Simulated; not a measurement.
Results of a calculation; reference values are marked as such.
Mo2.75+, configuration [Kr] 4d(up 3, down 0.25) (fractional occupations, a model configuration). Code: a radial shooting solver on a logarithmic mesh with Libxc functionals. Model: scalar-relativistic Kohn-Sham, PBE, spin-polarised, spherical densities, finite nucleus; Fermi nuclear charge, rms radius 4.4091 fm.

Radial electron density D(r) = 4 pi r^2 rho(r):

r (bohr),D(r) (e/bohr),spin D(r)
0.005263,13.70,-0.000370
0.006853,19.82,-0.000533
0.008995,27.80,-0.000746
0.01171,36.63,-0.000985
0.01537,45.42,-0.00124
0.02002,51.48,-0.00149
0.02628,53.00,-0.00177
0.03421,49.77,-0.00216
0.04491,45.44,-0.00240
0.05895,46.70,-0.000249
0.07676,55.73,0.0116
0.1007,65.04,0.0511
0.1312,61.97,0.138
0.1722,47.71,0.277
0.2242,40.89,0.404
0.2943,47.68,0.401
0.3832,48.22,0.206
0.503,31.39,-0.00424
0.6603,14.96,0.181
0.8597,11.31,0.923
1.128,11.00,1.78
1.469,7.207,1.91
1.929,2.920,1.25
2.511,0.8376,0.517
3.297,0.1594,0.121
4.293,0.01836,0.0148
5.634,0.0008009,0.000634

D(r) has 4 maxima, at r = 0.0246, 0.109, 0.340, 0.985 bohr, and minima at 0.0498, 0.219, 0.846 bohr, inside which lie 2.04, 11.06, 29.31 electrons.

The calculation behind this needed 0.15 s on one thread (processor not recorded).
